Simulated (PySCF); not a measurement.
The aim was a calculation of I₄Ta (SMILES [I][Ta+]([I])([I])[I]), charge +1, singlet, at a GFN2-xTB geometry (such geometries of metal compounds can be far from the true shape) (the multiplicity is a formal guess) (core potentials on I, Ta) with DF-SCAN/def2-SV(P) run with PySCF.

Input for PySCF:
```python
from pyscf import gto, scf, dft

mol = gto.Mole()
mol.atom = '''
    Ta   -0.00000000    0.00000000    0.00000000
    I     2.11003522   -0.60975355   -1.50846892
    I     0.78869445    0.38742437    2.51543036
    I    -1.14079482    2.22296751   -0.92548858
    I    -1.75793485   -2.00063833   -0.08147287
'''
mol.basis = 'def2-sv(p)'
mol.ecp = {'I': 'def2-sv(p)', 'Ta': 'def2-sv(p)'}
mol.charge = 1
mol.verbose = 3
mol.spin = 2
mol.build()

mf = dft.UKS(mol)
mf.xc = 'scan'
mf = mf.density_fit(auxbasis='def2-universal-jkfit')
mf.kernel()
mf.analyze()
```

What the program printed (banner, timings and long lists left out):

```
converged SCF energy = -1248.11918082174  <S^2> = 2.0092471  2S+1 = 3.0061584
**** MO energy ****
                             alpha | beta                alpha | beta
MO #1   energy= -6.98788914360623  | -6.98651813332866  occ= 1 | 1
MO #2   energy= -6.98786285712805  | -6.98649271543718  occ= 1 | 1
MO #3   energy= -6.98785487150355  | -6.98648363798093  occ= 1 | 1
MO #4   energy= -6.98784782536967  | -6.98648001027204  occ= 1 | 1
MO #5   energy= -4.99720795040582  | -4.99682497251219  occ= 1 | 1
MO #6   energy= -4.99718354877423  | -4.99679903373988  occ= 1 | 1
MO #7   energy= -4.99717582259072  | -4.99679167025938  occ= 1 | 1
MO #8   energy= -4.99717142244924  | -4.99678834743318  occ= 1 | 1
MO #9   energy= -4.99677333139711  | -4.99366853552184  occ= 1 | 1
MO #10  energy= -4.99673082484415  | -4.99363249759864  occ= 1 | 1
MO #11  energy= -4.99672605848685  | -4.99362364603265  occ= 1 | 1
MO #12  energy= -4.99671809400762  | -4.99362261327086  occ= 1 | 1
MO #13  energy= -4.99203575657197  | -4.99159989040248  occ= 1 | 1
MO #14  energy= -4.99202379543169  | -4.99158440289737  occ= 1 | 1
MO #15  energy= -4.99201028018798  | -4.99157168319932  occ= 1 | 1
MO #16  energy= -4.99200342382761  | -4.99156668500572  occ= 1 | 1
MO #17  energy= -2.91284196215993  | -2.89175030893849  occ= 1 | 1
MO #18  energy= -2.04215862649995  | -2.04043516367124  occ= 1 | 1
MO #19  energy= -2.04213386728183  | -2.04041006674569  occ= 1 | 1
MO #20  energy= -2.04211678060515  | -2.04039003440168  occ= 1 | 1
MO #21  energy= -2.04205588160415  | -2.04031983785621  occ= 1 | 1
MO #22  energy= -2.04162986075573  | -2.03911355427529  occ= 1 | 1
MO #23  energy= -2.04159905530358  | -2.03908417242021  occ= 1 | 1
MO #24  energy= -2.04158342589894  | -2.03907131841081  occ= 1 | 1
MO #25  energy= -2.0415605051642   | -2.03905263613982  occ= 1 | 1
MO #26  energy= -2.03768304371455  | -2.03750993925554  occ= 1 | 1
MO #27  energy= -2.03766425285321  | -2.03749131610153  occ= 1 | 1
MO #28  energy= -2.03765995490095  | -2.03748606449059  occ= 1 | 1
MO #29  energy= -2.0376477959574   | -2.03747358842571  occ= 1 | 1
MO #30  energy= -2.03704084776696  | -2.03453754108114  occ= 1 | 1
MO #31  energy= -2.03699771302739  | -2.03449438004583  occ= 1 | 1
MO #32  energy= -2.0369806524661   | -2.03448189367438  occ= 1 | 1
MO #33  energy= -2.03697468754407  | -2.03446949666253  occ= 1 | 1
MO #34  energy= -2.03603071547583  | -2.03434612089579  occ= 1 | 1
MO #35  energy= -2.03601533006654  | -2.03432876734501  occ= 1 | 1
MO #36  energy= -2.03600474835823  | -2.03432244653194  occ= 1 | 1
MO #37  energy= -2.03598576551485  | -2.03431061699992  occ= 1 | 1
MO #38  energy= -1.67273496264984  | -1.66209977861953  occ= 1 | 1
MO #39  energy= -1.66573269496714  | -1.63285401177084  occ= 1 | 1
MO #40  energy= -1.66559266992445  | -1.63235998981832  occ= 1 | 1
MO #41  energy= -0.855063341613195 | -0.846516240625003 occ= 1 | 1
MO #42  energy= -0.844727591346103 | -0.836060309681052 occ= 1 | 1
MO #43  energy= -0.844700567664357 | -0.83597079866394  occ= 1 | 1
MO #44  energy= -0.844484249027271 | -0.835965001886762 occ= 1 | 1
MO #45  energy= -0.525227652651948 | -0.518035778137337 occ= 1 | 1
MO #46  energy= -0.487690079176675 | -0.481949308658404 occ= 1 | 1
MO #47  energy= -0.487556220466326 | -0.481927495466583 occ= 1 | 1
MO #48  energy= -0.482033822126344 | -0.48009717491204  occ= 1 | 1
MO #49  energy= -0.480599453538604 | -0.462370653919896 occ= 1 | 1
MO #50  energy= -0.468656796385043 | -0.451155781943598 occ= 1 | 1
MO #51  energy= -0.458535423031164 | -0.44860145935906  occ= 1 | 1
MO #52  energy= -0.458496271647947 | -0.443450196863847 occ= 1 | 1
MO #53  energy= -0.45140850700951  | -0.443380098388884 occ= 1 | 1
MO #54  energy= -0.4356926433132   | -0.41898616665996  occ= 1 | 1
MO #55  energy= -0.426582074837044 | -0.418922619179764 occ= 1 | 1
MO #56  energy= -0.426567787743762 | -0.413263021420588 occ= 1 | 0
MO #57  energy= -0.339647341451816 | -0.303367801935241 occ= 1 | 0
MO #58  energy= -0.321067445183419 | -0.274689000486043 occ= 0 | 0
MO #59  energy= -0.290722264102885 | -0.274616697396488 occ= 0 | 0
MO #60  energy= -0.290447190914565 | -0.274534641865585 occ= 0 | 0
MO #61  energy= -0.276599233213476 | -0.269970887468237 occ= 0 | 0
MO #62  energy= -0.173950111380518 | -0.160374908002743 occ= 0 | 0
MO #63  energy= -0.107784356077437 | -0.0999074822297885 occ= 0 | 0
MO #64  energy= -0.0892070003480671 | -0.0841528726817074 occ= 0 | 0
MO #65  energy= -0.0891803708728429 | -0.0836367820308017 occ= 0 | 0

WARN: System has nonzero charge 1; the dipole moment is origin-dependent.
Location of origin: [0. 0. 0.]

Dipole moment(X, Y, Z, Debye): -0.00009, -0.00347, -0.00187
```

Problem. What went wrong, and how is it mended?

Solution. The spin was typed as 2, another state of the same parity. The run ends without an error, but with the wrong result: -1248.11918 Eh against -1248.20200 Eh for the correct input (51.97 kcal/mol). Signs: electrons (alpha, beta) 57, 55 in place of 56, 56; <S^2> 2.01 in place of 0.00. Mend: spin=0.
```diff
 mol.charge = 1
-mol.spin = 2
 mol.build()
-mf = dft.UKS(mol)
+mf = dft.RKS(mol)
 mf.xc = 'scan'
```
